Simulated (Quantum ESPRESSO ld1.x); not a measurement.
Results of a calculation; reference values are marked as such.
Task: The mean radii <r> (bohr) of the occupied orbitals of an atom or ion are listed with their occupations. Code: ld1.x of Quantum ESPRESSO 7.5. Model: scalar-relativistic Kohn-Sham, LDA (Slater exchange, Perdew-Wang correlation), spin-polarised, spherical densities, point nucleus.

| orbital | occ. | <r> |
|---|---|---|
| 1s | 2 | 0.01321 |
| 2s | 2 | 0.05539 |
| 2p | 6 | 0.05194 |
| 3s | 2 | 0.1413 |
| 3p | 6 | 0.1452 |
| 3d | 10 | 0.1316 |
| 4s | 2 | 0.2818 |
| 4p | 6 | 0.2954 |

Name the element and its charge. Open shells, if any, are filled with parallel spins first.

Result: Z = 94, plutonium, charge +58: Pu58+ in [Kr]. The 1s radius gives Z: for a bare nucleus <r> = (2 gamma + 1)/(2Z) with gamma = sqrt(1 - (Z/c)^2), 0.01306 bohr for Z = 94, and screening makes it slightly larger (0.01321 here). The occupations add up to 36, and the charge is Z minus that.

The calculation behind this took 0.76 s of wall time on one thread of Intel Xeon at 2.6 GHz. The host was shared, so the time is rough.
